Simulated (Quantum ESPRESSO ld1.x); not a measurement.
Fr XXIV, configuration [Kr] 4d10 4f14 5s2 5p2. All-electron calculation, non-relativistic Kohn-Sham, LDA (Slater exchange, VWN5 correlation), spin-unpolarised, spherical densities, point nucleus; relativity is left out, which matters for an element this heavy. Program: ld1.x of Quantum ESPRESSO 7.5.

Normalised radial functions P(r) = r R(r), r in bohr:

r              5s       5p
0.002159   0.1294   0.0079
0.002474   0.1440   0.0102
0.002812   0.1585   0.0130
0.003221   0.1747   0.0167
0.003691   0.1914   0.0215
0.004195   0.2071   0.0272
0.004806   0.2234   0.0347
0.005462   0.2375   0.0436
0.006258   0.2505   0.0552
0.007112   0.2597   0.0686
0.008149   0.2650   0.0860
0.009261   0.2643   0.1056
0.01061    0.2556   0.1304
0.01206    0.2384   0.1576
0.01382    0.2087   0.1908
0.0157     0.1686   0.2257
0.01799    0.1119   0.2658
0.02061    0.0409   0.3075
0.02343   -0.0377   0.3458
0.02684   -0.1302   0.3819
0.0305    -0.2203   0.4070
0.03495   -0.3105   0.4183
0.03972   -0.3797   0.4081
0.04551   -0.4234   0.3682
0.05172   -0.4239   0.2980
0.05925   -0.3698   0.1860
0.06735   -0.2624   0.0475
0.07716   -0.0919  -0.1254
0.0884     0.1191  -0.3057
0.1005     0.3251  -0.4566
0.1151     0.5082  -0.5638
0.1308     0.6017  -0.5836
0.1499     0.5756  -0.4938
0.1703     0.4143  -0.2995
0.1952     0.1129   0.0016
0.2218    -0.2407   0.3254
0.2541    -0.5989   0.6350
0.2888    -0.8219   0.8151
0.3309    -0.8496   0.8186
0.3761    -0.6430   0.6176
0.4309    -0.2060   0.2118
0.4937     0.3562  -0.3106
0.5611     0.8719  -0.8008
0.6428     1.2719  -1.2012
0.7306     1.4281  -1.3847
0.837      1.3475  -1.3488
0.9513     1.0974  -1.1373
1.09       0.7541  -0.8153
1.239      0.4541  -0.5139
1.419      0.2221  -0.2656
1.613      0.0944  -0.1198
1.848      0.0307  -0.0418
2.1        0.0085  -0.0125
2.406      0.0017  -0.0027

5s: eigenvalue -656.07 eV, 4 radial nodes at r = 0.0221, 0.0820, 0.204, 0.454 bohr, <r> = 0.760 bohr, 90 % of the charge inside 1.06 bohr. 5p: eigenvalue -608.75 eV, 3 radial nodes at r = 0.0700, 0.195, 0.456 bohr, <r> = 0.781 bohr, 90 % of the charge inside 1.09 bohr.

The run behind this needed 1.3 s on one thread (processor not recorded).
